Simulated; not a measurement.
Species: Ni, net charge 0, triplet state.

Wanted: electron affinity (to the doublet state of charge -1; a negative value means that the extra electron is unbound and the number depends on the basis; each state is the SCF solution reached for its spin; for the doublet the Hartree-Fock reference is unstable and T1 is 0.044), in eV. Frozen core in correlated methods unless marked; unrestricted references for open shells; no spin-orbit coupling. Frozen are the shells of the preceding noble gas and the d and f shells that filled before the atom's block. Non-relativistic. Only the aug- sets hold the full diffuse shells that anions need, so the other rows hang on the basis. 

```
level                 program  electron affinity (eV)
--------------------  -------  ----------------------
RI-HF/def2-QZVPPD     unnamed                   -0.85
SVWN5/def2-TZVPD      unnamed                    1.17
PBE/def2-TZVPD        unnamed                    0.94
r2SCAN/def2-TZVPD     unnamed                    0.81
PBE0/def2-TZVPD       unnamed                    0.69
BHLYP/def2-TZVPD      unnamed                    0.29
CAM-B3LYP/def2-TZVPD  unnamed                    0.78
B2PLYP/def2-TZVPD     unnamed                    1.07
MP2/def2-SVPD         unnamed                   -0.59
RI-MP2/def2-QZVPPD    unnamed                   -0.78
CCSD/def2-TZVPPD      unnamed                    0.45
CCSD/def2-QZVPPD      unnamed                    0.83
CCSD(T)/def2-TZVPPD   unnamed                    0.76
CCSD(T)/def2-QZVPPD   unnamed                    1.01
```

The program is a code for electronic structure.
